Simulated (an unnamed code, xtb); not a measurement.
One start relaxed at several levels (xtb for GFN2-xTB, else the unnamed code in def2-TZVP; correlated levels with the program's default frozen cores; the unnamed code runs restricted): [NH4]+, start shape: square pyramidal with the centre at the apex.

```xyz
5

N      0.1050     0.2227     0.2344
H     -0.0744     0.6146    -0.6738
H     -0.8914     0.1013     0.1800
H      0.0218    -0.7260     0.5566
H      0.8389    -0.2127    -0.2972
```
Charge +1, spin multiplicity 1.

The start has about C4v symmetry, which a relaxation tends to keep; saddle points are then followed down their imaginary modes, and whether a run stops on one can hang on numerical noise. Bonds are judged by distance (1.2 times the sum of covalent radii, 1.32 for bridging hydrogen, 1.5 where pieces are held stiffly; atoms across a flat four-ring of two O, N, S or halogen bridges, and doubly bridged s-block atoms, are not joined).

```tsv
level	first stationary point	lowering from it (kcal/mol)	final structure	point group	N–H bonds (Å)	lowest mode (cm⁻¹)	rough cost (core-s, shared machine)
GFN2-xTB	first-order saddle, 1639i cm⁻¹	66.2	same bonds, tetrahedral	Td	1.030	1339	-
HF	saddle of order 3, 1397i, 84i, 84i cm⁻¹	114.5	same bonds, tetrahedral	Td	1.011	1601	6
MP2	first-order saddle, 1361i cm⁻¹	105.7	same bonds, tetrahedral	Td	1.024	1492	10
CCSD(T)	first-order saddle, 1350i cm⁻¹	106.8	same bonds, tetrahedral	Td	?	?	60
```

**Question.** Estimate the withheld CCSD(T) entries.

**Answer.** 
- CCSD(T), N–H bonds (Å): 1.026
- CCSD(T), lowest mode (cm⁻¹): 1496
